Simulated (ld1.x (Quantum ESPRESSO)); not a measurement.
**LDA (PZ) RRKJ dataset for Np (Z = 93), scalar-relativistic all-electron reference.**

* Element: neptunium
* Generator: ld1.x (Quantum ESPRESSO) 7.5
* Type: norm-conserving RRKJ (Kleinman–Bylander form)
* Functional: LDA (PZ)
* Relativity: scalar-relativistic
* Frozen core: [Xe] 4f14 5d10
* Valence charge: 15
* Reference configuration: 5f4 6s2 6p6 6d1 7s2 7p0
* Partial waves: 6s (bound): rc 2.40 bohr; 6p (bound): rc 2.20 bohr; 5f (bound): rc 1.00 bohr; 6d (bound): rc 3.20 bohr
* Local potential: the d channel
* Core correction: a·sin(br)/r model core inside 0.56 bohr
* rho0: 0.02

Occupied shells without a wave of their own: 7s. They enter only through the test configuration that unscreens the potential, and ld1.x also counts them in the model core charge.

Poles of the logarithmic derivatives, all-electron (AE) and pseudo (PS). s: poles at -3.7, 1.1 (AE) and -3.7, 0.4, 3.2 (PS) Ry. p: poles at -1.7, 2.5 (AE) and -1.7, 2.2 (PS) Ry. d: poles at 0.4, 4.6 (AE) and 0.4, 4.2 (PS) Ry. f: poles at -0.3, 2.8 (AE) and -0.3, 3.1 (PS) Ry. Test radius 3.49 bohr.

- Cutoffs needed: 140 Ry and 230 Ry (the cutoffs (Ry, on a coarse ladder) from which the occupation-weighted sum of valence levels, in a spherical-Bessel basis at the reference potential, stays within 10 and 1 mRy of its value at 400 Ry)
- Ghost test: no extra level below or beside the all-electron valence levels (s, p, f, d tested) (spherical-Bessel basis up to 400 Ry, 20 bohr box)
- Configuration tests: no test is counted, since the test run did not reproduce the reference configuration

The potential misses its own reference levels by up to 1.3 eV, so it is not fit for use. ld1.x takes every shell without a wave as core, so the model core holds the 7s electrons as well and exchange and correlation see them twice. This cancels in the reference configuration, but the file is broken for other ones, and its errors say nothing about a proper core correction.

The run behind this needed 3.6 s (wall time) on one thread (processor not recorded).
